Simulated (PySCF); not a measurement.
Nuclear quadrupole coupling in `[Cl][Sb]([Cl])[Cl]`

Compound: SbCl₃.
Cartesian coordinates in Å at the PBE0-D3(BJ)/def2-SVP level; atoms count from 1:
```xyz
4
SbCl3 angstrom
Sb     0.026    0.010    0.871
Cl     2.049   -0.039   -0.352
Cl    -1.019    1.795   -0.270
Cl    -1.056   -1.765   -0.248
```

Field gradients from the PBE0/pcSseg-1 (def2-TZVP on Sb) density (PySCF, non-relativistic but for the core potentials past Kr), principal values in atomic units, ordered |Vxx| ≤ |Vyy| ≤ |Vzz|:

| atom | Vxx | Vyy | Vzz |
| --- | --- | --- | --- |
| Cl2 | -1.1578 | -1.2635 | 2.4213 |
| Cl3 | -1.1509 | -1.2624 | 2.4133 |
| Cl4 | -1.1599 | -1.2583 | 2.4182 |

Find the asymmetry η = (Vxx − Vyy)/Vzz and the couplings χ = eQV/h (234.96 MHz × Q in barn × V in au), with Q(35Cl) = −0.0817 b.

```json
{"atom": "Cl2", "environment": "chlorine bonded to Sb", "nucleus": "35Cl", "η": "0.04", "χzz (MHz)": "-46.48", "χxx (MHz)": "22.23", "χyy (MHz)": "24.26"}
{"atom": "Cl3", "environment": "chlorine bonded to Sb", "nucleus": "35Cl", "η": "0.05", "χzz (MHz)": "-46.33", "χxx (MHz)": "22.09", "χyy (MHz)": "24.23"}
{"atom": "Cl4", "environment": "chlorine bonded to Sb", "nucleus": "35Cl", "η": "0.04", "χzz (MHz)": "-46.42", "χxx (MHz)": "22.27", "χyy (MHz)": "24.15"}
```

The gradient is axial or nearly so (η below 0.05) at Cl2 and Cl4. 

What is Vzz at Cl3 in SI units (1 au = 9.71736 × 10²¹ V/m²)?

2.4133 au = 23.451 × 10²¹ V/m².

Geometry: PBE0-D3(BJ)/def2-SVP; no solvent, vibrations or thermal averaging. Atoms past krypton carry effective core potentials; spin–orbit coupling is left out. The small basis limits the accuracy of the gradients.

The PBE0/pcSseg-1 Sb:def2-TZVP NMR shielding run behind this (4 atoms in its input) took 6.8 s of wall time on one thread (processor not recorded).
